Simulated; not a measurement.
The gradient vanishes at this geometry of O3W (point group Cs, an isomer with an O3–O4 bond), reached from a distorted start meant as W(O)3.

```xyz
4

W     -0.1913     0.1092    -0.7020
O      1.2953     0.8024    -1.1935
O     -0.8025     0.2047     1.1189
O     -0.3016    -1.1164     0.7766
```
Charge 0, spin multiplicity 3.

Question: Minimum or saddle, according to PBE/def2-TZVP with def2 ECPs, unrestricted as run?

Answer: Minimum. Harmonic wavenumbers (cm⁻¹): 178, 206, 579, 582, 929, 986. Another start of this set ends 54.4 kcal/mol lower at this level (the intended structure, bonds W1–O2, W1–O3, W1–O4; C3v). At this point <S²> = 2.03.  Spin–orbit coupling is left out, which matters for heavy atoms. The multiplicity was held at 3; other spin states were not compared, and one may lie lower.
